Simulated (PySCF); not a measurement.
**Input and output**

[Gd(HCOO)2]+ (singlet in the valence; each metal's 4f electrons, 7 of them, lie in its core potential, out of spins and levels). PySCF 2.14.0, RKS BP86, Gd lcecp-1-SVP with ECP53, O def2-SVP, C def2-SVP, H def2-SVP; non-relativistic Hamiltonian with scalar-relativistic core potentials where named; density fitting; no spin-orbit coupling. Purpose: level BP86.

```python
mol = gto.M(atom='''
Gd     0.00000    -0.00000     0.00000
O      0.77964     0.77964     1.98820
O     -0.77964    -0.77964     1.98820
C     -0.00000     0.00000     2.63144
H     -0.00000     0.00000     3.73786
O      0.77964    -0.77964    -1.98820
O     -0.77964     0.77964    -1.98820
C      0.00000    -0.00000    -2.63144
H      0.00000    -0.00000    -3.73786''',
    basis={'Gd': 'lcecp-1-SVP', 'O': 'def2-SVP', 'C': 'def2-SVP', 'H': 'def2-SVP'},
    ecp={'Gd': 'lcecp-1-SVP'},
    charge=1, spin=0)
mf = dft.RKS(mol, xc='B88,P86')
mf.grids.atom_grid = (75, 302)  # f atoms: unpruned, at least (60, 302)
mf = mf.density_fit()  # fitting sets: Gd AutoAux, O def2-universal-JKFIT, C def2-universal-JKFIT, H def2-universal-JKFIT
mf.conv_tol = 1e-08; mf.max_cycle = 55
mf.kernel(dm0)  # dm0: converged density of the relaxed state
mf.nuc_grad_method().kernel()
```

Run from Python with OMP_NUM_THREADS=2; the lines above give its settings. Where DIIS fails, smearing, a level shift and second-order steps follow.
It took 9.9 s on 2 threads of Arm Neoverse V1, with other jobs on the host, from an already converged density.

(1) Where do the frontier levels lie, over both spins?

(2) What are the Mulliken charges and spins?

(3) What forces act on the atoms (eV/Å)?

The geometry was relaxed with B3LYP (Gd lcecp-1-SVP with ECP53, O def2-SVP, C def2-SVP, H def2-SVP).

An lcecp potential fixes the number of 4f electrons, so in runs with it no electron can move into or out of that shell.

Answers

(1) HOMO -12.37 eV, LUMO -7.77 eV. The 4f levels lie in the core potential and are missing.

(2) 
```json
{"atom": "Gd1", "charge (e)": "1.362", "spin (e)": "0.000"}
{"atom": "O2", "charge (e)": "-0.336", "spin (e)": "0.000"}
{"atom": "O3", "charge (e)": "-0.336", "spin (e)": "0.000"}
{"atom": "C4", "charge (e)": "0.367", "spin (e)": "0.000"}
{"atom": "H5", "charge (e)": "0.124", "spin (e)": "0.000"}
{"atom": "O6", "charge (e)": "-0.336", "spin (e)": "0.000"}
{"atom": "O7", "charge (e)": "-0.336", "spin (e)": "0.000"}
{"atom": "C8", "charge (e)": "0.367", "spin (e)": "0.000"}
{"atom": "H9", "charge (e)": "0.124", "spin (e)": "0.000"}
```
The spin of the 4f electrons in the core isn't counted.

(3) 
```
Gd   0.00  0.00  0.00
O    0.56  0.56 -0.30
O   -0.56 -0.56 -0.30
C    0.00  0.00  0.23
H    0.00  0.00  0.31
O    0.56 -0.56  0.30
O   -0.56  0.56  0.30
C    0.00  0.00 -0.23
H    0.00  0.00 -0.31
```
Forces carry noise of the integration grid, about 0.01 to 0.03 eV/Å.
